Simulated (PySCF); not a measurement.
Species: C4H5FSi.
Cartesian coordinates in Å at the PBE0-D3(BJ)/def2-SVP level; atoms count from 1:
```xyz
11
C4H5FSi angstrom
C      2.9850   -0.8689    0.5554
C      1.9535   -0.2277    0.4811
Si     0.3986    0.7444    0.3675
C     -1.0224   -0.4459    0.1225
C     -2.2874   -0.0471    0.0298
F     -2.6279    1.2389    0.1061
H      3.8978   -1.4346    0.6201
H      0.2325    1.5321    1.6234
H      0.5102    1.6952   -0.7768
H     -0.8392   -1.5214    0.0479
H     -3.1624   -0.6907   -0.1126
```

Theory: PBE0-D3(BJ)/def2-SVP geometry optimisation, gas phase in PySCF.

Take the most abundant isotopes and a rigid rotor. The values belong to one conformer with, in the numbering `[CH:1]#[C:2][SiH2:3]/[CH:4]=[CH:5]\[F:6]`, C2–Si3–C4–C5 179°.

(1) Give the principal moments of inertia and the rotational constants in MHz.

(2) What kind of rotor is it?

(3) What does the inertial defect say?

(4) Give the other two planar moments, Paa and Pbb, and the rms extents of the mass along the axes.

(5) Which types of transition are allowed, and where do some lines up to J = 5 fall?

Answers

(1) Ia = 45.69, Ib = 411.17, Ic = 450.92 u·Å²; 505379 MHz·u·Å²/I gives A = 11062, B = 1229, C = 1121 MHz.

(2) A near-prolate asymmetric top; Ray's κ = -0.978.

(3) Not planar: Δ = Ic − Ia − Ib = -5.95 u·Å². For a rigid frame Δ = −2 Σ m c², so Σ m c² = 2.97 u·Å² lies off the ab plane: 2.96 from hydrogen and 0.02 from heavier atoms. The atom farthest from that plane is 1.23 Å away.

(4) Paa = Σ m a² = (Ib + Ic − Ia)/2 = 408.20 and Pbb = Σ m b² = (Ia + Ic − Ib)/2 = 42.72 u·Å². With the mass M = 100.01 u, the rms extents √(P/M) along a, b and c are 2.02, 0.65, 0.17 Å.

(5) The dipole components are |μa| = 0.20 D, |μb| = 1.67 D, |μc| = 0.01 D. Intensities carry the squares of the components, which stand as 0.01 : 1.00 : 0.00 (a : b : c). Some of the stronger lines:

```tsv
type	branch	J(Ka,Kc)	MHz	lower level (cm⁻¹)
b	Q	1(1,0) ← 1(0,1)	9941	0.078
b	Q	2(1,1) ← 2(0,2)	10050	0.235
b	Q	4(1,3) ← 4(0,4)	10439	0.783
b	Q	5(1,4) ← 5(0,5)	10724	1.175
b	Q	2(2,0) ← 2(1,1)	29498	0.570
b	Q	2(2,1) ← 2(1,2)	29822	0.560
b	R	4(3,1) ← 3(2,2)	58835	1.789
b	R	5(3,3) ← 4(2,2)	61175	2.103
b	R	5(3,2) ← 4(2,3)	61189	2.103
b	Q	5(4,1) ← 5(3,2)	69203	4.144
b	R	4(4,1) ← 3(3,0)	78606	3.438
```

No frequency check. No vibrational averaging or centrifugal distortion is included, and the geometry carries the error of its method.

Cost: the PBE0-D3(BJ)/def2-SVP geometry optimisation behind this (11 atoms in its input) took 37 s of wall time on one thread of Arm Neoverse V1, with a peak memory of 0.45 GiB. The host was shared, so the time is rough.
